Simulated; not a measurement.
The gradient vanishes at this geometry of TiF4.

```xyz
5

Ti     0.0000     0.0000     0.0008
F      1.7752     0.0000    -0.0002
F      0.0000     1.7752    -0.0001
F     -1.7752     0.0000    -0.0002
F      0.0000    -1.7752    -0.0001
```
Charge 0, spin multiplicity 1.

Question: Is this stationary point a minimum or a saddle point for PBE0/def2-TZVP, restricted? Give the evidence from the Hessian.

Answer: First-order saddle, 207i cm⁻¹. Harmonic wavenumbers (cm⁻¹): 207i, 55, 247, 247, 328, 610 (the lowest ones). The lowest imaginary mode moves mainly F2, F3, F4, F5. Stepping along it and relaxing lowers the energy by 56.5 kcal/mol: the bonds are kept, in a shape that is tetrahedral (that point against this one: sorted bond angles differing by up to 70°), and the point group is then Td (minimum).
